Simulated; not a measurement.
A set of 12 reactions (ligand exchange), with CCSD(T)/CBS values in kJ/mol:

```
                                                                             reaction      ΔE
                                        `[NH2][Mg][Cl]` + H₂S → `[NH2][Mg][SH]` + HCl    67.5
`[SiH3][SiH2][S][GeH3]` + `N=C1O[SiH2]1` → `[GeH3]/[N]=C1\O[SiH2]1` + `[SiH3][SiH2]S`    39.9
                   `[OH][Al]([F])[CH2][SiH3]` + HBr → `[OH][Al]([F])[Br]` + `C[SiH3]`  -139.2
                                  `C/C=C\BCl` + `OC(F)(F)F` → `FC(F)(F)OBCl` + `C=CC`   -88.2
                                                    `BNCS` + `CNBN` → `BNBNC` + `NCS`    36.3
                               `[NH2][AlH][AlH2]` + HCl → `[NH2][AlH][Cl]` + `[AlH3]`  -165.8
                      `BC(Cl)BO` + `[SiH3]N[SiH2]Cl` → `BN([SiH3])[SiH2]Cl` + `OBCCl`  -105.2
                                  `[SiH3][SiH]1C[Se]1` + H–F → `F[SiH]1C[Se]1` + SiH₄  -118.7
                                         `P[SiH]1CC1` + `OCS` → `OCSP` + `C1C[SiH2]1`     9.3
                   `[SiH3][SiH2][S][GeH3]` + `OBO` → `OBO[SiH2][SiH3]` + `[SH][GeH3]`   -15.0
             `[NH]=[Ta]([NH2])([OH])[OH]` + NH₃ → `[NH]=[Ta]([NH2])([NH2])[OH]` + H₂O    51.2
                               `[F][Ga]([SH])[SeH]` + PH₃ → `P[SeH]` + `[F][GaH][SH]`    85.9
```

Isolated molecules relaxed with PBE0-D4/def2-TZVP; ΔE leaves out vibrations. CBS: MP2 limit from def2 TZ/QZ plus the TZ coupled-cluster correction, frozen cores. This one scheme is used for every species. Double bonds are as drawn, so ΔE can hold a change between cis and trans. DFT in def2-TZVPP. B3LYP here is the variant with VWN-RPA as its local correlation; programs differ in this. Elements past krypton have def2 core potentials. For Br, Ga, Ge, Mg, Se, Ta outer-core shells are correlated without core-valence functions, which leaves a few kJ/mol of doubt a bond. Scalar relativity is left out up to krypton. One conformer a species, not always the lowest.

**Question.** Give the mean, mean absolute and largest difference (level minus CCSD(T)/CBS, kJ/mol) for: PBE-D4, PBE0-D4, B3LYP-D4, ωB97X-V, ωB97M-V, PBE, r2SCAN, HF/def2-TZVPP, MP2/def2-TZVPP, SCS-MP2/def2-TZVPP, CCSD/def2-TZVPP, CCSD(T)/def2-TZVPP, MP2/def2-QZVPP, CCSD/CBS(def2). (Best estimate.)

**Answer.** The calculation gave: 
```tsv
level	mean	mean absolute	largest
PBE-D4	5.8	8.3	18.1
PBE0-D4	4.7	5.7	12.5
B3LYP-D4	-0.4	3.2	-6.6
ωB97X-V	-0.1	3.2	8.1
ωB97M-V	-1.5	4.3	-11.9
PBE	5.0	7.4	18.5
r2SCAN	0.7	3.7	9.1
HF/def2-TZVPP	-6.9	12.0	-34.4
MP2/def2-TZVPP	-0.8	3.0	-10.4
SCS-MP2/def2-TZVPP	-2.5	4.1	-11.8
CCSD/def2-TZVPP	-0.7	3.4	-8.3
CCSD(T)/def2-TZVPP	0.2	2.8	-4.3
MP2/def2-QZVPP	-1.1	2.8	-12.8
CCSD/CBS(def2)	-0.8	1.7	-4.6
```

The largest T1 diagnostic in the set is 0.018, for `[NH]=[Ta]([NH2])([OH])[OH]` (customary mark 0.02).

CCSD(T)/CBS is a level of theory with its own doubt, and the functionals carry their triple-zeta basis error, so these figures describe this set and don't rank the functionals.

Wall-clock times of runs on species here (2 to 13 atoms): PBE-D4/def2-TZVPP single point (46 runs), 0.2 to 6 s each on 2 to 4 threads; B3LYP-D4/def2-TZVPP single point (46 runs), 0.25 to 11 s each on 2 to 4 threads; wB97X-V/def2-TZVPP single point (46 runs), 0.4 to 17 s each on 2 to 4 threads; wB97M-V/def2-TZVPP single point (46 runs), 0.55 to 23 s each on 2 to 4 threads; PBE0-D4/def2-TZVP relaxation (46 runs), 0.6 to 86 s each on 2 to 4 threads, plus one NVIDIA H100 GPU for 2 of the runs; PBE0-D4/def2-TZVP vibrational analysis (39 runs), 0.8 s to 4.7 min each on 2 to 4 threads, plus one NVIDIA H100 GPU for one of the runs. They ran on various AMD EPYC, Arm Neoverse and Intel Xeon processors (where recorded). Some hosts and some GPUs were shared, and the program was a development build.
